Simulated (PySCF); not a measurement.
# Structure elucidation problem

The spectra below were simulated for a compound C6H6F3P.

$^{1}$H NMR (400 MHz, computed): δ 7.60 (m, 1H), 6.40 (m, 1H), 6.27 (m, 1H), 0.96 (m, 3H).

$^{13}$C{$^{1}$H} NMR (computed): δ 149.9 (C), 140.8 (CH2), 134.4 (C), 131.0 (CH), 129.9 (C), 25.6 (CH3).

- structure optimised with GFN2-xTB
- σ from GIAO-PBE0/pcSseg-1
- program: PySCF
- a single conformation, gas phase, non-relativistic Hamiltonian, rapidly exchanging positions averaged

Referencing at the same level of theory: TMS for $^{1}$H, $^{13}$C.

Which candidate is it?
A. C=CC1=C(C(F)(F)F)P1C
B. FC(F)(F)Cp1cccc1
C. FC(F)(F)C1C=CPC=C1
D. C=CC1=C(C)P1C(F)(F)F

Answers

A. 

6 carbon signals for 6 carbons: no two carbons are equivalent. Carbon types of the structure: 3 × C, 1 × CH, 1 × CH2, 1 × CH3, which accounts for all hydrogens. δC 149.9, 129.9: fully substituted alkene carbon; the olefinic region. δC 140.8: terminal =CH2 carbon; an sp2 carbon of a C=C bond. δC 134.4: CF3 carbon; 3 electronegative neighbours deshield it. δC 131.0: alkene CH; as expected for a trigonal carbon in a double bond. δH 7.60: hydrogen on an alkene CH; attached to an sp2 carbon and in the plane of the double bond.

The others: FC(F)(F)C1C=CPC=C1 would give 4 carbon signals, not 6; FC(F)(F)Cp1cccc1 would give 4 carbon signals, not 6; C=CC1=C(C)P1C(F)(F)F has carbons computed at 139.7, 138.2, 131.9, 128.5, 125.1, 16.9.

Splittings by $^{19}$F and $^{31}$P in the carbon and heteronuclear signals aren't shown, as no couplings were computed. Shifts are as computed. Against solution values, carbons near 30 ppm lie about +3 ppm off and those near 130 ppm about +5 ppm. Of 1211 compounds with measured shifts, 218 miss one by over three times the rms of a fit or turn the order of signals round; such compounds aren't used in these exercises. Multiplicities follow the n + 1 count of equivalent neighbours, as no J values were calculated; m marks all less simple cases, F and P coupling included.

Timing: 4 timed runs behind this (PBE0/pcSseg-1 NMR shielding; inputs of 16 atoms) needed 33 s to 2.3 min of wall time each, on one thread of Arm Neoverse V2 or Intel Xeon Platinum 8488C (where recorded). Some hosts were shared with other jobs.
